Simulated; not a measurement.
Input (PBE0/def2-TZVPD):

Input:
```yaml
crystal:
  periodic: [false, false, false]
  atoms:
    - {symbol: C, position_ang: [-2.47162120, -0.21827156, -0.69774531]}
    - {symbol: C, position_ang: [-1.21822960, -0.25020678, 0.16331745]}
    - {symbol: C, position_ang: [-0.72804595, 1.13689774, 0.63430239]}
    - {symbol: C, position_ang: [0.73300316, 0.94723690, 0.85806242]}
    - {symbol: C, position_ang: [1.21418359, -0.36352324, 0.32017886]}
    - {symbol: C, position_ang: [2.54263523, -0.29931851, -0.43366716]}
    - {symbol: C, position_ang: [0.01935825, -0.83783968, -0.52979161]}
    - {symbol: H, position_ang: [-2.76937850, -1.22330384, -1.00481885]}
    - {symbol: H, position_ang: [-2.30253144, 0.37136280, -1.60283906]}
    - {symbol: H, position_ang: [-3.31195420, 0.22799826, -0.16112360]}
    - {symbol: H, position_ang: [-1.42031217, -0.85183727, 1.05672453]}
    - {symbol: H, position_ang: [-1.26562323, 1.49698324, 1.51815226]}
    - {symbol: H, position_ang: [-0.91889858, 1.88377082, -0.15368170]}
    - {symbol: H, position_ang: [1.37403514, 1.66215361, 1.35610975]}
    - {symbol: H, position_ang: [1.34502577, -1.07341907, 1.15476067]}
    - {symbol: H, position_ang: [3.34633714, 0.05744011, 0.21368215]}
    - {symbol: H, position_ang: [2.46900373, 0.38147054, -1.28472508]}
    - {symbol: H, position_ang: [2.82787496, -1.28478837, -0.80929024]}
    - {symbol: H, position_ang: [0.10496822, -0.41426160, -1.53705060]}
    - {symbol: H, position_ang: [-0.02624765, -1.92341858, -0.63384245]}
basis:
  gaussian:
    orbitals: def2-TZVPD
hamiltonian:
  xc: {name: PBE0}
magnetization: {spin_polarized: true, initial_magnetization: 1}
output: {forces: true}
```

End of the output:

```
mean field evaluation 1: about -7448.7075 eV, gradient 5.5e1 eV
mean field evaluation 2: about -7438.8978 eV, gradient 7.0e1 eV
mean field evaluation 4: about -7463.5716 eV, gradient 3.7e0 eV
mean field evaluation 8: about -7463.6475 eV, gradient 7.2e-2 eV
mean field evaluation 16: about -7463.5922 eV, gradient 8.6e-4 eV
mean field -7463.59222928 eV, -274.2819554217 hartree, gradient 6.2e-5 eV, S^2 0.755476; 0 other end points of the search recorded, 0 dependent functions left out
the calculation of the forces begins
reference -7463.59227652 eV, -274.2819571576 hartree; 28, 27 occupied and 348, 349 virtual orbitals, 1881 factors
Total energy: -7463.59227652 eV, -274.2819571576 hartree
Atom 0 at    -2.471621    -0.218272    -0.697745 Å, force     0.160711     0.000190     0.106502 eV/Å
Atom 1 at    -1.218230    -0.250207     0.163317 Å, force     0.096361     0.120899    -0.119957 eV/Å
Atom 2 at    -0.728046     1.136898     0.634302 Å, force     0.060290    -0.201671    -0.062612 eV/Å
Atom 3 at     0.733003     0.947237     0.858062 Å, force    -0.127508    -0.149430    -0.111552 eV/Å
Atom 4 at     1.214184    -0.363523     0.320179 Å, force    -0.034844     0.049348    -0.149529 eV/Å
Atom 5 at     2.542635    -0.299319    -0.433667 Å, force    -0.182521    -0.006227     0.096048 eV/Å
Atom 6 at     0.019358    -0.837840    -0.529792 Å, force     0.000287     0.175488     0.218027 eV/Å
Atom 7 at    -2.769379    -1.223304    -1.004819 Å, force    -0.009746    -0.029639    -0.007941 eV/Å
Atom 8 at    -2.302531     0.371363    -1.602839 Å, force     0.005279     0.019714    -0.029873 eV/Å
Atom 9 at    -3.311954     0.227998    -0.161124 Å, force    -0.025167     0.011668     0.015997 eV/Å
Atom 10 at    -1.420312    -0.851837     1.056725 Å, force    -0.004041    -0.024197     0.040420 eV/Å
Atom 11 at    -1.265623     1.496983     1.518152 Å, force    -0.012329     0.006528     0.033558 eV/Å
Atom 12 at    -0.918899     1.883771    -0.153682 Å, force     0.001863     0.015228    -0.023425 eV/Å
Atom 13 at     1.374035     1.662154     1.356110 Å, force     0.035581     0.042054     0.030895 eV/Å
Atom 14 at     1.345026    -1.073419     1.154761 Å, force    -0.001025    -0.012040     0.025629 eV/Å
Atom 15 at     3.346337     0.057440     0.213682 Å, force     0.024012     0.010243     0.021229 eV/Å
Atom 16 at     2.469004     0.381471    -1.284725 Å, force    -0.000698     0.022254    -0.028397 eV/Å
Atom 17 at     2.827875    -1.284788    -0.809290 Å, force     0.009569    -0.027908    -0.009504 eV/Å
Atom 18 at     0.104968    -0.414262    -1.537051 Å, force     0.006357     0.028296    -0.043379 eV/Å
Atom 19 at    -0.026248    -1.923419    -0.633842 Å, force    -0.002431    -0.050801    -0.002138 eV/Å
Dipole moment:    -0.032831    -0.039428     0.014767 e Å
```

It need not be the lowest isomer of its formula.
